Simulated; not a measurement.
Ra4+, configuration [Xe] 4f14 5d9.75 6s2 6p4 7p0.25 (fractional occupations, a model configuration).

Calculated with a radial shooting solver on a logarithmic mesh with Libxc functionals: Dirac Kohn-Sham, PBE, spin-unpolarised, spherical densities, point nucleus; open shells fill j = l - 1/2 first.

Energy parts (Ry):
| part | energy |
|---|---|
| total | -50092.4314 |
| kinetic | 60094.8821 |
| electron-nucleus | -127957.5623 |
| Hartree | 18651.0175 |
| exchange-correlation | -880.7687 |

Orbitals (lengths in bohr, moments of r in powers of bohr; r(max) is where P^2 peaks):
orbital  occ.  eigenvalue (Ry)    r(max)       <r^4>  small-component weight
1s1/2       2        -7648.571  0.008768   2.468e-07                1.15e-01
2s1/2       2        -1406.556   0.05186  0.00003427                2.69e-02
2p1/2       2        -1354.097   0.03743  0.00001987                2.70e-02
2p3/2       4        -1127.963   0.04586  0.00003509                2.32e-02
3s1/2       2        -351.0571    0.1461    0.001224                9.16e-03
3p1/2       2        -327.3219    0.1356    0.001048                9.10e-03
3p3/2       4        -275.8429    0.1525    0.001588                8.00e-03
3d3/2       4        -237.7823    0.1177    0.001019                7.89e-03
3d5/2       6        -227.1132    0.1223    0.001150                7.60e-03
4s1/2       2        -88.34877    0.3264     0.02556                3.26e-03
4p1/2       2        -77.81982    0.3229     0.02640                3.16e-03
4p3/2       4        -64.71301    0.3561     0.03880                2.73e-03
4d3/2       4        -47.80552    0.3450     0.04214                2.52e-03
4d5/2       6        -45.37195    0.3547     0.04701                2.42e-03
4f5/2       6        -23.24251    0.3059     0.05603                2.07e-03
4f7/2       8        -22.63724    0.3102     0.05919                2.03e-03
5s1/2       2        -20.67139    0.6893      0.5046                9.86e-04
5p1/2       2        -16.75639    0.7138      0.6276                8.96e-04
5p3/2       4        -13.86933    0.7860      0.9351                7.57e-04
5d3/2       4         -8.18608    0.8657       1.762                5.75e-04
5d5/2    5.75         -7.77155    0.8905       1.988                5.45e-04
6s1/2       2         -5.23369     1.495       11.87                2.39e-04
6p1/2       2         -4.11869     1.638       18.35                1.94e-04
6p3/2       2         -3.61288     1.811       27.05                1.62e-04
7p1/2    0.25         -1.72462     3.589       326.2                5.72e-05
7p3/2       0         -1.59336     3.892       434.0                5.11e-05

The highest occupied level is 7p1/2 at -23.465 eV. Summed over all electrons, <r^2> = 48.04 bohr^2, which gives a Langevin (diamagnetic) susceptibility term of -38 x 10^-6 cm^3/mol. The density falls to 0.001 e/bohr^3 at r = 3.77 bohr.

Run on one thread of a shared host, so times are rough (Arm Neoverse V2): 0.19 s of CPU time, 0.19 s wall, 14 iterations on 2554 mesh points.
